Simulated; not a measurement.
Ideal-gas functions of AlBF$_{2}$H$_{2}$ (`F[BH][AlH][F]`) at 400 K and 1 bar, from a frequency run at PBE0-D4/def2-TZVP.

Molar mass 77.81 g/mol, point group C1 (symmetry number 1), electronic degeneracy 1, moments of inertia 29.85, 204.341, 216.331 u Å². Harmonic wavenumbers (cm⁻¹, unscaled): 33, 159, 199, 431, 551, 639, 749, 832, 1115, 1285, 1929, 2534.

Use S(trans) = R[1.5 ln M + 2.5 ln T − 1.1517]; rotational temperatures θ = 24.2544 K / I; S(rot) = R[ln(√π/σ · √(T³/θAθBθC)) + 1.5]; for each mode x = 1.438777 ν̃/T, S = R[x/(eˣ − 1) − ln(1 − e⁻ˣ)] and H = RT x/(eˣ − 1); 1 cm⁻¹ = 0.0119627 kJ/mol; R = 8.31446 J/(mol·K).

Question: By hand: the entropy, in J/(mol·K).

Answer: Translation 169.3. Rotation: θ = 0.8125, 0.1187, 0.1121 K, giving 110.8. Vibration, mode by mode: 26.04, 13.07, 11.27, 5.45, 3.87, 3.01, 2.21, 1.74, 0.77, 0.46, 0.06, 0.01, in all 68.0. Electronic 0.0. Sum 348.1 J/(mol·K).

Question: By hand: H − E and G − E in kJ/mol, counted from the electronic energy.

Answer: Zero-point energy ½ × 10456 × 0.0119627 = 62.5; thermal vibration 12.8; translation, rotation and pV give 4 RT = 13.3. H − E = 88.6 kJ/mol, and G − E = 88.6 − 400 × 348.1/1000 = -50.6 kJ/mol.

Vibration gives 20 % of the entropy, 26.0 J/(mol·K) of it from the mode under 150 cm⁻¹: soft modes count most, and the harmonic formula is weakest for them. The sum counts one conformer and one mirror image; others add a mixing term.

Wall times of runs on this molecule (6 atoms): PBE0-D4/def2-TZVP vibrational analysis, 47 s; PBE0-D4/def2-TZVP relaxation, 91 s. They ran on 2 threads of Arm Neoverse V2. The hosts were shared with other jobs. The program was a development build.
